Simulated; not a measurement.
A made-up structure of C₂H₄BN, singlet:

```csv
atom,x (Å),y (Å),z (Å)
B1,-0.8728,0.4039,-0.1017
C2,0.3853,0.9365,0.5486
C3,-0.5602,-1.0218,0.2300
N4,0.6926,-0.3537,0.2498
H5,-1.6121,0.7939,-0.9508
H6,1.0247,1.7989,0.6134
H7,1.5516,-0.7960,-0.0772
H8,-0.6727,-1.7618,-0.5206
```

It is relaxed with PBE-D4/def2-SVP and then PBE0-D4/def2-TZVP. Atoms count as bonded within 1.22 times the sum of their covalent radii (H–H: 0.88 Å). The end point is not checked to be a true minimum.

(1) Does its bonding change? (Judge from chemistry; the calculation decides.)

## Answers

(1) By the calculation: No: no bond forms or breaks.

Where it ends: The first stage lowers the energy by 0.40 eV in 8 steps. It ends as C₂H₄BN ([CH]1[BH]2[CH][NH]12):
```
8
angstrom
B -0.9381 0.4326 -0.0412
C 0.3324 0.9325 0.6914
C -0.5704 -1.0560 0.1821
N 0.5999 -0.3438 0.2637
H -1.4597 0.9140 -0.9965
H 1.0729 1.6977 0.4977
H 1.4800 -0.6322 -0.1703
H -0.5807 -1.9449 -0.4355
```

Labels in which every atom is bracketed show which atoms are joined, not bond orders.

For scale, one of the runs: PBE0-D4/def2-TZVP relaxation, 148 basis functions, launched by `dft run in.yaml --threads 2 --pin off --events-out ev --progress --plain --max-ram 4352MiB`. The run took about 20 s on 2 CPU threads of an Arm Neoverse V1 (shared host).
